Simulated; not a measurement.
Fr23+, 64 electrons, occupied as [Kr] 4d10 4f14 5s2 5p2. Calculated with a radial shooting solver on a logarithmic mesh with Libxc functionals: scalar-relativistic Kohn-Sham, SCAN, spin-unpolarised, spherical densities, finite nucleus; meta-GGA in the generalised Kohn-Sham scheme; Fermi nuclear charge, rms radius 5.6951 fm.

Radial electron density D(r) = 4 pi r^2 rho(r):

```
   r/bohr * D(r) (the largest magnitude, 165, reaches the edge; | marks zero)
 0.002165 |              *
  0.00282 |                   *
 0.003642 |                         *
 0.004743 |                               *
 0.006176 |                                    *
 0.008042 |                                        *
  0.01047 |                                        *
  0.01363 |                                      *
  0.01775 |                                   *
  0.02312 |                                     *
   0.0301 |                                            *
   0.0392 |                                                     *
  0.05104 |                                                      *
  0.06646 |                                              *
  0.08585 |                                           *
   0.1118 |                                                  *
   0.1456 |                                                  *
   0.1895 |                                    *
   0.2468 |                               *
   0.3214 |                                   *
   0.4185 |                           *
   0.5449 |            *
   0.7096 |     *
   0.9239 | *
    1.203 *
    1.567 *
     2.04 *
```

D(r) has 4 maxima, at r = 0.00951, 0.0456, 0.128, 0.321 bohr, and minima at 0.0189, 0.0812, 0.232 bohr, inside which lie 1.86, 10.88, 30.33 electrons.

Timing: the run behind this took 0.12 s on one thread (processor not recorded).
